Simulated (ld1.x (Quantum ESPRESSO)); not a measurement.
**H (Z = 1) TM: all-electron and pseudo phase curves**

ld1.x (Quantum ESPRESSO) 7.5 input, shortened:

```
&input
   title='H', zed=1., rel=1, dft='PBE', iswitch=3,
   config='1s1'
 /
 &inputp
   pseudotype=2, tm=.true., lloc=0,
   nlcc=.false.
 /
1
1S  1  0   1.00   0.00  1.10  1.10  0.0
 &test
   configts(1)='1s1'
 /
```

The phase is arctan(r·u′/u) with u = r·R(r), unwrapped; energies in Ry, scanned from -2 to 5 Ry. A pole is an energy at which the radial function vanishes at the test radius. The pseudo phase is shifted by a multiple of π to meet the all-electron one at the reference energy, and phase errors are pseudo minus all-electron; the curves can meet again beyond the range given. Levels narrower than the energy grid can be missing from the lists of poles.

Q: For each channel, where are the poles, and over which energies does the pseudopotential scatter like the atom?

A:

```json
{"channel": "s", "radius (bohr)": "1.20", "reference energy (Ry)": "-0.48", "poles, all-electron": "3.15", "poles, pseudo": "3.21", "unbroken range about the reference energy with phases within 0.05 rad": "the whole range", "phase error 1 Ry above the reference energy (rad)": "+0.002"}
```

Phases in the s channel:

| E (Ry) | all-electron | pseudo |
| --- | --- | --- |
| -2.00 | 0.768 | 0.769 |
| -1.52 | 0.592 | 0.593 |
| -1.04 | 0.322 | 0.322 |
| -0.56 | -0.071 | -0.071 |
| -0.08 | -0.516 | -0.516 |
| 0.40 | -0.877 | -0.876 |
| 0.88 | -1.120 | -1.118 |
| 1.36 | -1.280 | -1.277 |
| 1.84 | -1.390 | -1.386 |
| 2.32 | -1.470 | -1.466 |
| 2.80 | -1.533 | -1.528 |
| 3.28 | -1.584 | -1.578 |
| 3.76 | -1.627 | -1.621 |
| 4.24 | -1.666 | -1.658 |
| 4.72 | -1.703 | -1.693 |

Timing: the calculation behind this took 0.22 s of wall time on one thread (processor not recorded).
